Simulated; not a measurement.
Gas-phase electronic energies from the program, PBE0-D4/def2-TZVP geometries. CCSD(T)/CBS is the MP2 limit (def2-TZVPP, def2-QZVPP) plus CCSD(T) − MP2 in def2-TZVPP, frozen cores. Functionals use def2-TZVPP. B3LYP here is the variant with VWN-RPA as its local correlation; programs differ in this. One conformer a species, not always the lowest. Close contacts that the SMILES don't draw, and that count in the energies: S···Al 2.56 Å in `[CH3][AlH][O]CS`.

Consider the ligand exchange at the Al–S bond: `[CH3][AlH][S]CF` + `OCS` → `[CH3][AlH][O]CS` + `FCS`.

`[CH3][AlH][S]CF`:

Z-matrix (Å, degrees):
```
C
Al 1 1.942
H 1 1.094 2 111.0
H 1 1.095 2 110.5 3 -118.1
H 1 1.092 2 112.5 3 121.3
S 2 2.191 1 119.1 3 -124.0
H 2 1.585 1 125.6 3 54.1
C 6 1.809 2 99.9 1 -173.4
F 8 1.375 6 111.5 2 84.4
H 8 1.091 6 107.5 2 -157.1
H 8 1.091 6 111.1 2 -36.1
```

`OCS`:

Cartesian coordinates in Å:
```
O -0.213 1.183 -0.318
C -0.152 -0.063 0.329
S 1.416 -0.869 -0.001
H -1.080 1.565 -0.151
H -0.184 0.036 1.421
H -0.968 -0.722 0.017
H 1.180 -1.130 -1.297
```

`[CH3][AlH][O]CS`:

Z-matrix (Å, degrees):
```
Al
O 1 1.774
C 1 2.532 2 30.8
C 1 1.949 2 117.6 3 -118.4
S 1 2.555 2 73.2 3 -13.4
H 1 1.590 2 115.3 3 84.2
H 3 1.095 1 138.7 2 -69.5
H 3 1.098 1 111.7 2 103.1
H 4 1.093 1 112.6 2 31.6
H 4 1.095 1 111.2 2 153.1
H 4 1.095 1 110.8 2 -88.5
H 5 1.345 1 92.1 2 -85.4
```

`FCS`:

Cartesian coordinates in Å:
```
F 0.405 1.457 0.227
C -0.164 0.216 0.389
S 0.759 -1.089 -0.414
H -1.185 0.258 0.009
H -0.171 -0.026 1.454
H 0.356 -0.815 -1.665
```

(1) Is it downhill or uphill in electronic energy at CCSD(T)/CBS, and by how much? (Estimate.)

(2) What do these levels give: PBE-D4, r2SCAN-D4, B3LYP-D4, ωB97X-V, PBE, r2SCAN, HF/def2-TZVPP, SCS-MP2/def2-TZVPP, CCSD/def2-TZVPP, HF/def2-QZVPP, MP2/def2-QZVPP, MP2/CBS(def2)? (Estimate.)

Largest T1 diagnostic among the species: 0.012.

Answers

(1) The calculation gave: Downhill: ΔE = -11.7 kcal/mol.

(2) The calculation gave: PBE-D4 -12.6, r2SCAN-D4 -14.0, B3LYP-D4 -12.7, ωB97X-V -12.4, PBE -11.8, r2SCAN -13.8, HF/def2-TZVPP -9.8, SCS-MP2/def2-TZVPP -12.6, CCSD/def2-TZVPP -12.1, HF/def2-QZVPP -9.9, MP2/def2-QZVPP -12.2, MP2/CBS(def2) -11.8 kcal/mol.

The D4 term adds −1.2 kcal/mol with B3LYP and −0.6 kcal/mol with PBE0; it sums over pairs of atoms, weighted by their polarisabilities, and B3LYP, whose exchange is more repulsive, gets the larger term. In def2-TZVPP, CCSD(T) changes the Hartree–Fock value by −2.9 kcal/mol (the triples alone add −0.6 kcal/mol) and MP2 changes it by −3.0 kcal/mol.

Wall times of runs on species here (6 to 12 atoms): PBE-D4/def2-TZVPP single point (4 runs), 1.1 to 6 s each; B3LYP-D4/def2-TZVPP single point (4 runs), 1.6 to 11 s each; r2SCAN-D4/def2-TZVPP single point (4 runs), 1.9 to 11 s each; MP2/def2-QZVPP single point (4 runs), 7 to 45 s each; PBE0-D4/def2-TZVP relaxation (4 runs), 11 s to 3.6 min each; CCSD(T)/def2-TZVPP single point (4 runs), 12 s to 5.4 min each. They ran on 2 to 4 threads of various Arm Neoverse and Intel Xeon processors. The hosts were shared, and the program was a development build.
